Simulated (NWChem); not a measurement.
```
                SMILES    formula  geometry optimised at
-  -------------------  ---------  ---------------------
A    [SiH3]C(Cl)=C=CCl  C3H4Cl2Si          PBE0/def2-SVP
B        CN[Si](O)(F)F  CH5F2NOSi          PBE0/def2-SVP
C        CO[Si](N)(F)F  CH5F2NOSi          PBE0/def2-SVP
D  C(=C)=C(Cl)[SiH2]Cl  C3H4Cl2Si          PBE0/def2-SVP
```

Task: Rank by dipole moment, lowest first, as NWChem gives it at B3LYP/def2-SVP. Flexible species stand in one conformer each, which need not be the lowest.

Result: A (1.29 D), D (2.43 D), C (3.28 D), B (3.53 D)
